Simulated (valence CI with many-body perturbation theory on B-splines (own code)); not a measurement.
**Run record, Rf⁶⁴⁺**

Method: valence CI with perturbative core correlation (CI+MBPT): four valence electrons over a frozen Dirac-Fock core [Kr], a basis of 7 s, 7 p, 8 d, 6 f, 4 g, 1 h functions for each j, with the one-electron correlation potential Σ1 (screened to all orders), the two-electron term Σ2, the three-electron term Σ3, Breit, model QED; selected single and double excitations, second order for the rest, scaled by the run's own slope (own B-spline code, finite nucleus).

Command, and the settings that its task file holds:

```sh
python run_cv.py task.json out
```

```
atom Rf  Z=104  mass_number=267  rms_radius_fm=5.9532
core [Kr]
valence 4d4
avg = 1
basis = M
beyond = 1
breit = 1
cap = 32000
capref = 2200
cscale = 1
de = 0.0
dress = 0
eps = 2e-08
extrap = 1
h = 0.27
hh = 1
l2 = 3
lcore = 6
maxit = 60
n2 = 5
natural = 1
nlev = 190
nno = [4, 4, 5, 4, 3, 1]
nroot = 40
nsp = [3, 3, 3, 2, 1, 0]
pt2 = 1
qed = 1
rpa = 1
s1 = 1
s2 = 1
s3 = 1
screen = 1
tol = 2e-05
whole = 1
```

It took 44 s on 1 thread of Intel(R) Xeon(R) Processor @ 2.30GHz, with other jobs on the host.

Log. The first blocks belong to the next ion, which gives the ionisation energy. Fields: 2J, parity (1 odd), roots, reference size, generating configurations, candidates as configurations/state functions, variational space P, stored matrix elements, Davidson steps; e2 is the range of second-order energies in hartree. The first line gives the box (bohr), its intervals, the orbitals and the steps of their self-consistent field. Window is the range of levels sought, series limit the energy at which the first omitted orbital would enter, core excitation an estimate of the first excitation out of the core, left out the lowest levels not solved, and shifts from estimates the range by which levels moved from their first estimate, all in cm⁻¹.

```
rmax 2.3 intervals 55 orbitals 59 references ['4d4', '4d3 4f', '4d2 4f2', '4d 4f3', '4d3 5s'] scf 3 t 0.8
2J=3 par=0 roots 2 ref 38 generators 3 cand 1680/4152 P 884/2175 nnz 0 it 4
2J=3 par=0 roots 2 ref 38 generators 5 cand 2354/6109 P 1194/3048 nnz 2.4e+06 it 4
   second order: generators 9 cand 2777/6900 e2 -0.00001 -0.00001
reference levels 1561, estimated 109, window 3618114 1/cm; series limit 22413941, core excitation 2261321
2J=0 par=0 roots 5 ref 38 generators 9 cand 6705/16661 P 2063/4089 nnz 2.9e+06 it 4
2J=0 par=0 roots 5 ref 38 generators 11 cand 5918/15110 P 2630/5674 nnz 4.2e+06 it 5
   second order: generators 12 cand 5351/13525 e2 -0.00002 -0.00001
2J=2 par=0 roots 4 ref 76 generators 6 cand 6915/47417 P 1231/6400 nnz 9.4e+06 it 6
2J=2 par=0 roots 4 ref 76 generators 10 cand 6953/46888 P 2161/11324 nnz 2.4e+07 it 6
   second order: generators 10 cand 6023/41964 e2 -0.00004 -0.00002
2J=8 par=0 roots 7 ref 120 generators 6 cand 4725/50343 P 797/6388 nnz 9.7e+06 it 4
2J=8 par=0 roots 7 ref 120 generators 12 cand 7433/87580 P 2278/18156 nnz 6.3e+07 it 5
   second order: generators 13 cand 5952/75812 e2 -0.00005 -0.00002
2J=4 par=0 roots 8 ref 121 generators 7 cand 7134/71918 P 879/6399 nnz 9.3e+06 it 5
2J=4 par=0 roots 8 ref 121 generators 12 cand 7410/73096 P 2413/17781 nnz 5.5e+07 it 8
   second order: generators 13 cand 5876/61714 e2 -0.00005 -0.00002
2J=6 par=0 roots 6 ref 120 generators 5 cand 7133/84419 P 766/6396 nnz 1e+07 it 5
2J=6 par=0 roots 6 ref 120 generators 10 cand 7468/86170 P 2167/17999 nnz 6.4e+07 it 5
   second order: generators 11 cand 6067/74567 e2 -0.00005 -0.00003
2J=10 par=0 roots 2 ref 86 generators 2 cand 2096/13259 P 832/6396 nnz 1.1e+07 it 4
2J=10 par=0 roots 2 ref 86 generators 6 cand 7220/77873 P 1748/13229 nnz 3.9e+07 it 5
   second order: generators 8 cand 6304/71040 e2 -0.00004 -0.00004
2J=12 par=0 roots 2 ref 66 generators 2 cand 1762/9398 P 1110/6393 nnz 1.1e+07 it 4
2J=12 par=0 roots 2 ref 66 generators 6 cand 6623/62401 P 1805/10572 nnz 2.5e+07 it 5
   second order: generators 8 cand 5928/58222 e2 -0.00003 -0.00003
2J=8 par=1 roots 2 ref 144 generators 6 cand 5532/63470 P 822/6399 nnz 7.9e+06 it 5
2J=8 par=1 roots 2 ref 144 generators 8 cand 6566/79610 P 1820/15877 nnz 4.5e+07 it 5
   second order: generators 9 cand 7108/94066 e2 -0.00013 -0.00004
2J=4 par=1 roots 2 ref 140 generators 6 cand 5544/54303 P 907/6390 nnz 7.7e+06 it 5
2J=4 par=1 roots 2 ref 140 generators 8 cand 6535/66827 P 1837/14076 nnz 3.5e+07 it 5
   second order: generators 10 cand 8630/93727 e2 -0.00008 -0.00005
2J=6 par=1 roots 2 ref 155 generators 6 cand 5578/63493 P 850/6389 nnz 7.7e+06 it 5
2J=6 par=1 roots 2 ref 155 generators 8 cand 6593/79086 P 1907/16730 nnz 4.8e+07 it 5
   second order: generators 10 cand 8561/111507 e2 -0.00011 -0.00005
2J=2 par=1 roots 2 ref 98 generators 5 cand 6176/39589 P 1113/6396 nnz 7.4e+06 it 5
2J=2 par=1 roots 2 ref 98 generators 6 cand 6267/43170 P 2217/13505 nnz 2.8e+07 it 5
   second order: generators 9 cand 6703/48443 e2 -0.00008 -0.00003
2J=10 par=1 roots 1 ref 116 generators 4 cand 5393/56041 P 829/6394 nnz 8.7e+06 it 5
2J=10 par=1 roots 1 ref 116 generators 5 cand 6441/70610 P 1501/12184 nnz 2.7e+07 it 5
   second order: generators 5 cand 5769/64820 e2 -0.00010 -0.00010
left out: unestimated 5241714, estimated 4315226, shifts from estimates -25 to 64
operators 2.5
```

The Davidson iterations converged.

The last digits are not significant, and no measured levels were compared; by estimate large intervals hold to a few tenths of a per cent, small ones and those within an open d or f shell to about a per cent. Excitations out of the core, of the other parity, are not computed and may begin above about 224 eV (a cautious bound); beyond it only levels of the ground parity were kept, without lifetimes.

```
Valence energy                            : -680.252 hartree
Ionisation energy                         : 4490.8 eV (NIST: 4489 ± 24 eV (theoretical))
Reference configurations for the orbitals : 4d4, 4d3 4f, 4d2 4f2, 4d 4f3, 4d3 5s
Radial orbitals                           : 59
Box radius                                : 2.297 bohr
Largest variational space                 : 18156
Lowest levels                             : (4d3/2^4) J=0 0, (4d3/2^3 4d5/2) J=1 832910, (4d3/2^3 4d5/2) J=4 897060, (4d3/2^3 4d5/2) J=2 916880, (4d3/2^3 4d5/2) J=3 931060, (4d3/2^2 4d5/2^2) J=2 [a] 1706900, (4d3/2^2 4d5/2^2) J=0 [a] 1711300, (4d3/2^2 4d5/2^2) J=4 [a] 1729300, (4d3/2^2 4d5/2^2) J=3 [a] 1737200, (4d3/2^2 4d5/2^2) J=5 1756700, (4d3/2^2 4d5/2^2) J=6 1774800, (4d3/2^2 4d5/2^2) J=1 1784600, (4d3/2^2 4d5/2^2) J=3 [b] 1794600, (4d3/2^2 4d5/2^2) J=4 [b] 1804000 cm⁻¹
```

Levels are named by their leading jj configuration (3d3/2^4 stands for four electrons in 3d with j = 3/2), which in mixed levels can hold well under half, so a name can repeat and another be missing. Letters in brackets count levels of one name in rising energy.
